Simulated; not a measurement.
Pu VI, configuration [Rn] 5f3.

Method: Dirac Kohn-Sham, PBE, spin-unpolarised, spherical densities, point nucleus; open shells are shared between the two j in proportion to 2j + 1; computed with a radial shooting solver on a logarithmic mesh with Libxc functionals.

Energy parts (hartree):
total: -29687.4029
kinetic: 36897.3436
electron-nucleus: -76925.5496
Hartree: 10837.0596
exchange-correlation: -496.2564

Orbitals (lengths in bohr, moments of r in powers of bohr):
| orbital | occ. | eigenvalue (hartree) | <r> | <r^2> | <r^4> | <1/r> | small-component weight |
|---|---|---|---|---|---|---|---|
| 1s1/2 | 2 | -4489.463 | 0.01320 | 0.0002456 | 1.739e-07 | 128.1 | 1.34e-01 |
| 2s1/2 | 2 | -847.0923 | 0.05462 | 0.003608 | 0.00002336 | 32.51 | 3.18e-02 |
| 2p1/2 | 2 | -817.1622 | 0.04412 | 0.002476 | 0.00001330 | 32.37 | 3.19e-02 |
| 2p3/2 | 4 | -660.4307 | 0.05464 | 0.003640 | 0.00002606 | 23.36 | 2.67e-02 |
| 3s1/2 | 2 | -216.9887 | 0.1424 | 0.02336 | 0.0008304 | 11.79 | 1.09e-02 |
| 3p1/2 | 2 | -203.4433 | 0.1336 | 0.02096 | 0.0007025 | 11.67 | 1.09e-02 |
| 3p3/2 | 4 | -167.1211 | 0.1525 | 0.02706 | 0.001146 | 9.287 | 9.36e-03 |
| 3d3/2 | 4 | -145.9723 | 0.1313 | 0.02024 | 0.0007213 | 9.190 | 9.26e-03 |
| 3d5/2 | 6 | -138.6995 | 0.1369 | 0.02186 | 0.0008287 | 8.721 | 8.88e-03 |
| 4s1/2 | 2 | -57.64708 | 0.3089 | 0.1078 | 0.01667 | 5.052 | 4.00e-03 |
| 4p1/2 | 2 | -51.51643 | 0.3069 | 0.1074 | 0.01690 | 4.935 | 3.90e-03 |
| 4p3/2 | 4 | -41.94085 | 0.3439 | 0.1344 | 0.02629 | 4.117 | 3.31e-03 |
| 4d3/2 | 4 | -32.27075 | 0.3398 | 0.1330 | 0.02724 | 3.939 | 3.10e-03 |
| 4d5/2 | 6 | -30.52328 | 0.3507 | 0.1415 | 0.03073 | 3.774 | 2.96e-03 |
| 4f5/2 | 6 | -17.80528 | 0.3378 | 0.1334 | 0.03151 | 3.516 | 2.62e-03 |
| 4f7/2 | 8 | -17.34114 | 0.3432 | 0.1375 | 0.03340 | 3.454 | 2.56e-03 |
| 5s1/2 | 2 | -14.63029 | 0.6387 | 0.4561 | 0.2908 | 2.259 | 1.32e-03 |
| 5p1/2 | 2 | -12.21105 | 0.6625 | 0.4928 | 0.3454 | 2.146 | 1.22e-03 |
| 5p3/2 | 4 | -9.87203 | 0.7406 | 0.6152 | 0.5384 | 1.842 | 1.02e-03 |
| 5d3/2 | 4 | -6.33179 | 0.8202 | 0.7627 | 0.8687 | 1.627 | 8.24e-04 |
| 5d5/2 | 6 | -5.97900 | 0.8467 | 0.8128 | 0.9873 | 1.566 | 7.80e-04 |
| 6s1/2 | 2 | -3.83922 | 1.359 | 2.054 | 5.901 | 0.9878 | 3.51e-04 |
| 6p1/2 | 2 | -3.08495 | 1.484 | 2.457 | 8.570 | 0.8942 | 2.95e-04 |
| 6p3/2 | 4 | -2.63254 | 1.666 | 3.092 | 13.52 | 0.7780 | 2.37e-04 |
| 5f5/2 | 1.28571 | -2.18958 | 1.167 | 1.601 | 4.526 | 1.115 | 4.22e-04 |
| 5f7/2 | 1.71429 | -2.14024 | 1.188 | 1.661 | 4.870 | 1.093 | 4.08e-04 |

The highest occupied level is 5f7/2 at -58.239 eV. The density falls to 0.001 e/bohr^3 at r = 3.24 bohr. For comparison, the ionisation energy in NIST's Atomic Spectra Database is 80 eV (theoretical). In exact Kohn-Sham theory the highest level is minus the ionisation energy, but local and semilocal functionals leave it too shallow, through self-interaction and a potential that decays too fast; potentials with the right tail come closer. Summed over all electrons, <r^2> = 43.27 bohr^2, which gives a Langevin (diamagnetic) susceptibility term of -34.3 x 10^-6 cm^3/mol.

Beside tabulated values, note that spin-unpolarised runs miss the spin-polarisation part of the exchange energy of open shells.

Timing: the calculation behind this took 0.28 s (wall time) on one thread (processor not recorded).
